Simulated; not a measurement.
Consider the ligand exchange at a Ga–N bond: `C[CH2][GaH][NH2]` + HCl → `C[CH2][GaH][Cl]` + NH₃.

Isolated molecules relaxed with PBE0-D4/def2-TZVP; ΔE leaves out vibrations. CCSD(T)/CBS is the MP2 limit (def2-TZVPP, def2-QZVPP) plus CCSD(T) − MP2 in def2-TZVPP, frozen cores. This one scheme is used for every species. For Ga outer-core shells are correlated without core-valence functions, which leaves a few kJ/mol of doubt a bond. Scalar relativity is left out up to krypton. Each species was taken in one conformer, which may not be the lowest.

| species | CCSD(T)/CBS(def2) energy (Eh) |
| --- | --- |
| `C[CH2][GaH][NH2]` | -2059.58601 |
| HCl | -460.38127 |
| `C[CH2][GaH][Cl]` | -2463.48892 |
| NH₃ | -56.50880 |

(1) Work out ΔE.

Largest T1 diagnostic among the species: 0.012.

## Answers

(1) ΔE = (-2463.48892) + (-56.50880) − (-2059.58601) − (-460.38127) = -0.03044 Eh = -79.9 kJ/mol.

Leaving LDA and LC-ωPBE aside and taking each functional with its dispersion term where it has one, the values, not all of them listed here, spread over 9.5 kJ/mol, from BHLYP-D4 to CAM-B3LYP-D4. LDA lies +12.6 kJ/mol from PBE without D4. From r2SCAN to r2SCAN0 (25 % exact exchange), in def2-TZVPP and without D4, ΔE moves by −3.0 kJ/mol. In def2-TZVPP, CCSD(T) changes the Hartree–Fock value by +22.6 kJ/mol (the triples alone add +1.8 kJ/mol) and MP2 changes it by +21.6 kJ/mol.

Wall times of runs on species here (2 to 12 atoms): LC-wPBE/def2-TZVPP single point (2 runs), 0.75 to 2.2 s each; BHLYP-D4/def2-TZVPP single point (4 runs), 0.25 to 3.3 s each; PBE0-D4/def2-TZVP relaxation (4 runs), 0.65 to 32 s each; CCSD(T)/def2-TZVPP single point (4 runs), 0.25 s to 3.9 min each. They ran on 2 to 4 threads of AMD EPYC 7R13 or Arm Neoverse V1 (where recorded). Some hosts were shared with other jobs. The program was a development build.
